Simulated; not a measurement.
`[CH3][Sn]([NH2])([F])[F]` + H–F → `[CH3][Sn]([F])([F])[F]` + NH₃  (ligand exchange at the Sn–N bond)

Computed with an electronic-structure code on PBE0-D4/def2-TZVP structures; ΔE is electronic, products minus reactants. CCSD(T)/CBS adds triple-zeta CCSD(T) − MP2 to the extrapolated MP2 energy (def2 sets, frozen cores). This one scheme is used for every species. Functionals use def2-TZVPP. def2 core potentials past Kr. For Sn outer-core shells are correlated without core-valence functions, which leaves a few kJ/mol of doubt a bond. Each species was taken in one conformer, which may not be the lowest.

CCSD(T)/CBS gives -45.6 kJ/mol.

Another level gave -45.1 kJ/mol. Which?
A. revPBE/def2-TZVPP
B. SCS-MP2/def2-TZVPP
C. B97M-V/def2-TZVPP
D. PBE-D4/def2-TZVPP

B. SCS-MP2/def2-TZVPP -45.1, revPBE -56.6, PBE-D4 -50.3, B97M-V -64.5 kJ/mol.

Largest T1 diagnostic among the species: 0.014.

From BLYP to BHLYP (50 % exact exchange), in def2-TZVPP and without D4, ΔE moves by +5.4 kJ/mol. In def2-TZVPP, CCSD(T) changes the Hartree–Fock value by +17.6 kJ/mol (the triples alone add +1.3 kJ/mol) and MP2 changes it by +21.3 kJ/mol.

CCSD(T)/CBS has its own doubt, a few kJ/mol and more with outer-core shells, so smaller differences from it don't rank the levels.

Wall-clock times of runs on species here (2 to 10 atoms): PBE0-D4/def2-TZVPP single point (4 runs), 0.15 to 1.8 s each; CCSD(T)/def2-TZVPP single point (4 runs), 0.25 s to 2.1 min each. They ran on 2 to 4 threads of AMD EPYC 7R13 or AMD EPYC 9R45 (where recorded). Some hosts were shared, so the times are rough. The program was a development build.
